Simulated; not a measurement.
Results of a calculation; reference values are marked as such.
All-electron atom: Rn+ in [Hg] 6p5. Code: a radial shooting solver on a logarithmic mesh with Libxc functionals. Model: Dirac Kohn-Sham, Slater X-alpha with alpha = 0.667, spin-unpolarised, spherical densities, finite nucleus; open shells fill j = l - 1/2 first; Fermi nuclear charge, rms radius 5.6915 fm.

Normalised radial functions P(r) = r R(r) (large component), r in bohr:

r	5p3/2
0.001957	0.0075
0.002652	0.0129
0.003594	0.0221
0.00487	0.0371
0.006548	0.0604
0.008874	0.0969
0.01203	0.1494
0.0163	0.2178
0.02209	0.2926
0.02994	0.3468
0.04025	0.3324
0.05455	0.1917
0.07393	-0.0903
0.1002	-0.3987
0.1358	-0.4691
0.1826	-0.1074
0.2474	0.4975
0.3354	0.6837
0.4545	0.0563
0.616	-0.8813
0.8281	-1.2630
1.122	-0.9299
1.521	-0.3998
2.061	-0.0986
2.794	-0.0126
3.756	-0.0008
5.091	0.0000
6.899	0.0000

5p3/2: eigenvalue -126.38 eV, 3 radial nodes at r = 0.0679, 0.193, 0.463 bohr, <r> = 0.896 bohr, 90 % of the charge inside 1.28 bohr.

Timing: the calculation behind this took 0.15 s of wall time on one thread (processor not recorded).
